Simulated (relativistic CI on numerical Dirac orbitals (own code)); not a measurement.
Slater and spin-orbit integrals, Db55+

Computed by Dirac-Coulomb-Breit CI, KLI orbitals optimised for each configuration, model QED, unscaled Slater integrals (own radial code, finite nucleus).

Slater integrals F^k, G^k are unscaled and averaged over j, outside the closed core [Ar] 3d10; ζ comes from projecting the Hamiltonian with its Breit term on Σ l·s of the shell.

- 4s2 4p6 4d10 4f4: F^2(4f,4f) = 430710, F^4(4f,4f) = 282970, F^6(4f,4f) = 207690, ζ(4f) = 71218 cm⁻¹; <r>(4f) = 0.248, <r^2>(4f) = 0.06967 (bohr units).
- 4s2 4p6 4d10 4f3 5s: F^2(4f,4f) = 433060, F^4(4f,4f) = 284600, F^6(4f,4f) = 208920, ζ(4f) = 72132, G^3(4f,5s) = 57337 cm⁻¹; <r>(4f) = 0.2468, <r^2>(4f) = 0.06901, <r>(5s) = 0.4356, <r^2>(5s) = 0.2124 (bohr units).
- 4s2 4p5 4d10 4f5: ζ(4p) = 3.0445e+06, F^2(4f,4f) = 430150, F^4(4f,4f) = 282590, F^6(4f,4f) = 207400, F^2(4p,4f) = 382640, G^2(4p,4f) = 298590, G^4(4p,4f) = 220150, ζ(4f) = 70640 cm⁻¹; <r>(4p) = 0.264, <r^2>(4p) = 0.07949, <r>(4f) = 0.2482, <r^2>(4f) = 0.06983 (bohr units).

Averages of the first 10 configurations, taken without configuration mixing, which lowers the lowest level and can move excited configurations by several eV; other configurations of the list can lie among them:

```json
{"Configuration": "4s2 4p6 4d10 4f4", "Parity": "even", "States": "1001", "Average energy above the lowest level (eV)": "82.3"}
{"Configuration": "4s2 4p6 4d10 4f3 5s", "Parity": "odd", "States": "728", "Average energy above the lowest level (eV)": "673.0"}
{"Configuration": "4s2 4p5 4d10 4f5", "Parity": "even", "States": "12012", "Average energy above the lowest level (eV)": "1108.7"}
{"Configuration": "4s2 4p6 4d10 4f2 5s2", "Parity": "even", "States": "91", "Average energy above the lowest level (eV)": "1282.4"}
{"Configuration": "4s 4p6 4d10 4f5", "Parity": "odd", "States": "4004", "Average energy above the lowest level (eV)": "1702.6"}
{"Configuration": "4s2 4p6 4d10 4f2 5s 5p", "Parity": "odd", "States": "1092", "Average energy above the lowest level (eV)": "1529.1"}
{"Configuration": "4s2 4p6 4d10 4f3 5d", "Parity": "odd", "States": "3640", "Average energy above the lowest level (eV)": "1175.1"}
{"Configuration": "4s2 4p6 4d9 4f3 5s2", "Parity": "odd", "States": "3640", "Average energy above the lowest level (eV)": "1717.6"}
{"Configuration": "4s2 4p6 4d10 4f2 5p2", "Parity": "even", "States": "1365", "Average energy above the lowest level (eV)": "1785.6"}
{"Configuration": "4s2 4p6 4d10 4f3 6s", "Parity": "odd", "States": "728", "Average energy above the lowest level (eV)": "1628.6"}
```

Cost: the run behind this needed 1.4 s (wall time) on one thread (processor not recorded).
